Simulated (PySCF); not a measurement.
**Spin states and ions at one geometry of Hg(NCO)2**

PySCF 2.14.0, RKS r2SCAN, Hg def2-SVP with ECP60, N def2-SVP, C def2-SVP, O def2-SVP; non-relativistic Hamiltonian with scalar-relativistic core potentials where named; density fitting; no spin-orbit coupling; singlets restricted, open shells unrestricted. The geometry is relaxed for charge 0, singlet, vacuum:

```xyz
7

Hg    0.0000    0.0000    0.0000
N    -0.0208   -0.5954    1.8786
C    -0.0029   -0.0829    2.9797
O     0.0107    0.3068    4.0877
N     0.0208    0.5954   -1.8786
C     0.0029    0.0829   -2.9797
O    -0.0107   -0.3068   -4.0877
```

Energies count from the relaxed state; an electron taken off or put on is at rest in vacuum. Charges and spins are Mulliken's.

```csv
state,energy (eV),spin squared,charge on Hg1 (e),spin on Hg1 (e),dipole about the centre of mass (D)
"charge 0, singlet, vacuum",0.00,0.00,0.73,0.00,0.00
"charge 0, triplet, vacuum",4.39,2.01,0.38,0.61,0.00
"charge +1, doublet, vacuum",9.87,0.76,0.92,0.00,0.00
```

**Question.** What does the state charge -1, doublet, vacuum give?

**Answer.** energy (eV) 0.05, spin squared 0.75, charge on Hg1 (e) 0.14, spin on Hg1 (e) 0.59, dipole about the centre of mass (D) 0.00.

With an electron taken off (doublet) the charges change, summed by element, by Hg +0.20 e, N +0.24 e, C +0.23 e, O +0.33 e. The vertical ionisation energy is 9.87 eV, against −ε(HOMO) = 7.20 eV of the relaxed state. The level lies 2.7 eV too high, as is usual for semilocal functionals and global hybrids, which keep a self-interaction error.

With an electron put on (doublet) the charges change, summed by element, by Hg -0.59 e, N +0.07 e, C -0.28 e, O -0.20 e. The vertical electron affinity is -0.05 eV, against −ε(LUMO) = 2.54 eV of the relaxed state. The basis has no diffuse functions, which an added electron needs. The added electron's level lies above zero.

Open shells may have lower solutions than those found.

No frequency check is given that shows the relaxed geometry to be a minimum.

Cost: 5 timed runs behind this (inputs of 7 atoms) needed 5.2 to 51 s of wall time each (median 7.2 s), on 2 threads of Arm Neoverse V2. The hosts were shared with other jobs, which can slow a run.
